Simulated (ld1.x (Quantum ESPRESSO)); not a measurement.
**PW91 TM dataset for Pr, scalar-relativistic all-electron reference.**

Pr (Z = 59), norm-conserving Troullier–Martins (Kleinman–Bylander form), made with ld1.x (Quantum ESPRESSO) 7.5 (PW91, scalar-relativistic). Core [Kr] 4d10 4f2, reference 5s2 5p6 5d0 6s0 6p0 (charge +3). Waves: 5s (bound): rc 2.65 bohr; 5p (bound): rc 1.70 bohr; 5d (bound, empty): rc 3.25 bohr. Local part: the d channel. Core correction: Bessel-smoothed model core, default radius (core density twice the valence density).

All-electron outer shells of the reference configuration (PW91, scalar-relativistic, ld1.x):

| shell | level (eV) | outermost node (bohr) | outermost maximum (bohr) |
| --- | --- | --- | --- |
| 5s | -65.67 | 0.73 | 1.33 |
| 5p | -47.08 | 0.79 | 1.49 |
| 4f | -29.89 | – | 0.68 |
| 5d | -24.00 | 0.89 | 1.96 |
| 6s | -21.22 | 1.72 | 3.15 |
| 6p | -16.46 | 1.98 | 3.61 |

(1) Estimate the cutoffs (Ry, on a coarse ladder) from which the occupation-weighted sum of valence levels, in a spherical-Bessel basis at the reference potential, stays within 10 and 1 mRy of its value at 400 Ry.

(2) Does the potential have ghost states?

(3) Which valence shell sets the plane-wave cutoff?

(4) Tests: 5s2 5p6 5d1 6s2 6p0; 5s2 5p6 5d1 6s1 6p0; 5s2 5p6 5d1 6s0 6p0; 5s2 5p6 5d2 6s1 6p0; 5s2 5p6 5d1 6s1.5 6p0; 5s2 5p6 5d0 6s2 6p0; 5s1 5p6 5d1 6s2 6p0. Which has the largest error in its energy relative to the reference configuration, and how large is it?

Results:

(1) 50 Ry and 70 Ry.

(2) No extra level below or beside the all-electron valence levels (s, p, d, f tested).

(3) 5p: its level needs 55 Ry to come within 1 mRy, against 18 Ry for 5s.

(4) 5s1 5p6 5d1 6s2 6p0, with -1988 meV (all-electron minus pseudo) on +10.52 eV.

The calculation behind this took 2.6 s of wall time on one thread (processor not recorded).
